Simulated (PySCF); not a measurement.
# Md (mendelevium, neutral) across methods

[Rn] 5f12 6d1 7s2, one real determinant (an excited configuration). All numbers are calculated (PySCF 2.14, scalar relativity by spin-free X2C-1e, in cc-pVDZ-X2C).

| method | E (hartree) | mean ε 7s α (eV) | mean ε 7s β (eV) | mean ε 6d α (eV) | Σ⟨r²⟩ (bohr²) | ⟨S²⟩ |
| --- | --- | --- | --- | --- | --- | --- |
| PBE0 | -35645.66 | -5.597 | -5.102 | -2.885 | 89.94 | 3.751 |
| UHF | -35635.19989 | -6.692 | -5.905 | -4.967 | 92.37 | 3.756 |
| LDA | -35626.30 | -5.221 | -4.784 | -2.064 | 89.23 | 3.751 |
| PBE | -35647.00 | -5.025 | -4.555 | -2.041 | 89.95 | 3.751 |
| r2SCAN | -35645.31 | -5.078 | -4.587 | -2.394 | 90.13 | 3.753 |

⟨L²⟩ = 30.05 against 56 for a pure K term, so this real determinant mixes terms. Spin-orbit coupling, absent here, splits the open shell strongly.
